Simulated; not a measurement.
Ionisation ladder of zirconium, from Zr22+ to Zr39+. Each ion is in the ground configuration listed by NIST, and IE = E(next ion) - E(this ion), with E = 0 for the bare nucleus. Calculated with a radial shooting solver on a logarithmic mesh with Libxc functionals: Dirac Kohn-Sham, relativistic LDA (MacDonald-Vosko exchange, VWN5 correlation), spin-unpolarised, spherical densities, finite nucleus; open shells fill j = l - 1/2 first; Fermi nuclear charge, rms radius 4.2694 fm.

species,configuration,E (hartree),"IE, Delta-SCF (eV)",-e(HOMO) (eV),HOMO,<r> HOMO (bohr),"IE, NIST (eV)",kind,error (eV)
Zr22+,[Ar],-3299.45883,1092.8,1064.7,3p3/2,0.405,1092,semi-emp.,+0.8
Zr23+,[Ne] 3s2 3p5,-3259.30007,1149.4,1121.0,3p3/2,0.401,1145,semi-emp.,+4.7
Zr24+,[Ne] 3s2 3p4,-3217.05960,1206.8,1178.0,3p3/2,0.397,1205,semi-emp.,+1.4
Zr25+,[Ne] 3s2 3p3,-3172.71155,1264.8,1235.7,3p3/2,0.393,1277,semi-emp.,-12.2
Zr26+,[Ne] 3s2 3p2,-3126.23265,1344.3,1314.5,3p1/2,0.382,1344,semi-emp.,+0.3
Zr27+,[Ne] 3s2 3p1,-3076.83044,1404.2,1374.2,3p1/2,0.378,1392,semi-emp.,+12.2
Zr28+,[Ne] 3s2,-3025.22800,1525.6,1497.3,3s1/2,0.391,1525,semi-emp.,+0.5
Zr29+,[Ne] 3s1,-2969.16267,1580.3,1553.7,3s1/2,0.388,1582.4,semi-emp.,-2.0
Zr30+,[Ne],-2911.08605,3783.4,3701.0,2p3/2,0.140,3788,semi-emp.,-4.6
Zr31+,[He] 2s2 2p5,-2772.04697,3949.9,3866.3,2p3/2,0.138,3950,semi-emp.,-0.1
Zr32+,[He] 2s2 2p4,-2626.88965,4118.6,4033.9,2p3/2,0.137,4127,semi-emp.,-8.4
Zr33+,[He] 2s2 2p3,-2475.53277,4289.3,4203.7,2p3/2,0.135,4300,semi-emp.,-10.7
Zr34+,[He] 2s2 2p2,-2317.90476,4562.7,4473.8,2p1/2,0.130,4553,semi-emp.,+9.7
Zr35+,[He] 2s2 2p1,-2150.22904,4740.8,4651.7,2p1/2,0.128,4744,semi-emp.,-3.2
Zr36+,[He] 2s2,-1976.00721,4990.1,4916.9,2s1/2,0.151,4991,semi-emp.,-0.9
Zr37+,[He] 2s1,-1792.62439,5129.1,5062.4,2s1/2,0.150,5146.9,theory,-17.8
Zr38+,[He],-1604.13268,21523,21201,1s1/2,0.0369,21516.5,theory,+6.7
Zr39+,1s1,-813.17229,22128,21841,1s1/2,0.0366,22236.7,theory,-109.2

Reference values: NIST Atomic Spectra Database (exp. = measured, semi-emp. = semi-empirical, theory = theoretical value adopted there). Errors are taken from the NIST values before rounding. The ionisation energy per charge of the ion left behind rises most, in proportion, at Zr38+ ([He]), from 134.98 to 551.88 eV. Against the entries that are not theoretical the mean signed error is 0.0 % and the largest -1.0 %. Spin polarisation and multiplet splitting are left out, so open shells lie too high by an amount that depends on their filling.

Beside tabulated values, note that spin-unpolarised runs miss the spin-polarisation part of the exchange energy of open shells.

Run times: 18 timed runs behind this took 0.01 to 0.06 s of wall time each (median 0.04 s), on one thread (processor not recorded).
